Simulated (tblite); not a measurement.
Species: C₆H₁₀OSi.
Z-matrix (Å and degrees, GFN2-xTB geometry), rows numbered from 1:
```
C 
C   1  1.5293
C   2  1.4926  1  111.04
C   3  1.3651  2  127.63  1    90.78
O   4  1.3415  3  111.13  2  -178.85
C   5  1.3565  4  107.63  3     0.23
Si  6  1.8706  5  117.46  4  -178.61
C   6  1.3689  5  108.95  4     0.02
H   1  1.0877  2  110.28  3   -60.21
H   1  1.0876  2  110.44  3   179.66
H   1  1.0875  2  110.37  3    59.49
H   2  1.0921  1  109.37  3  -120.63
H   2  1.0922  1  109.34  3   120.88
H   4  1.0729  3  131.45  2     1.63
H   7  1.4628  6  107.26  5   179.76
H   7  1.4647  6  109.22  5    60.03
H   7  1.4642  6  109.64  5   -59.98
H   8  1.0716  3  126.65  2    -1.39
```

Computed values, GFN2-xTB/tblite, gas phase, harmonic and unscaled. Against measured fundamentals such values can be off by several per cent, at times by over 20. Modes of hydrogen on silicon can be 10 to 20 % off. One conformer, not necessarily the lowest.

Harmonic wavenumbers (cm⁻¹): 25.3, 37.2, 100.1, 144.4, 183.0, 208.6, 330.1, 380.9, 449.4, 528.6, 551.7, 623.4, 637.0, 681.7, 761.0, 767.5, 785.5, 794.1, 819.0, 834.0, 927.9, 968.0, 1039.8, 1063.2, 1083.4, 1092.1, 1121.9, 1207.3, 1231.8, 1244.6, 1322.1, 1388.0, 1408.2, 1476.3, 1484.2, 1498.6, 1505.7, 1600.3, 2252.3, 2262.2, 2274.6, 2973.3, 2982.4, 3033.3, 3035.8, 3040.8, 3158.5, 3172.6.

A = 4796, B = 846.8, C = 770.6 MHz; mass 126.050 u (most abundant isotopes); point group C1, symmetry number 1.

Question: Zero-point energy?

Answer: ½Σν̃ = 30246 cm⁻¹ = 86.48 kcal/mol.

Question: What is S at 400 K and 1 bar for an ideal gas of classical rigid rotors and harmonic oscillators?

Answer: Translation 41.89, rotation 29.90, vibration 39.42: S = 111.2 cal/(mol K).

Question: And Cp and H(400 K) − H(0)?

Answer: Cp = 46.60 cal/(mol K), of which vibrations give 38.65 (their classical limit is 48 R = 95.4); H(400 K) − H(0) = 10.92 kcal/mol without the zero-point energy, 7.74 from vibrations.

Question: What must be added to the electronic energy to get the Gibbs energy at 400 K and 1 bar?

Answer: ZPE + [H(400 K) − H(0)] − T·S = 86.48 + 10.92 − 44.49 = 52.91 kcal/mol.

Question: How do the functions run with temperature in this model?

Answer: 
```tsv
T (K)	S (cal/(mol K))	Cp (cal/(mol K))	H − H(0) (kcal/mol)	G − H(0) (kcal/mol)	ln q(vib)
150	79.5	22.1	2.35	-9.58	3.95
250	93.0	31.7	5.02	-18.23	6.44
298.15	99.0	36.7	6.67	-22.85	7.62
600	133.1	61.6	21.84	-58.04	14.93
900	161.0	75.7	42.63	-102.31	21.84
```

q(vib) and H(0) count from the zero-point level.

Hindered rotation and anharmonicity are outside this model. Other conformers, if any are populated, would add a mixing term that is left out. The structure is chiral; the term R ln 2 for an equal mix with its mirror image is left out.

The GFN2-xTB harmonic vibrations run behind this (18 atoms in its input) took 0.55 s of wall time on one thread of Arm Neoverse V2. The host was shared with other jobs, which can slow a run.
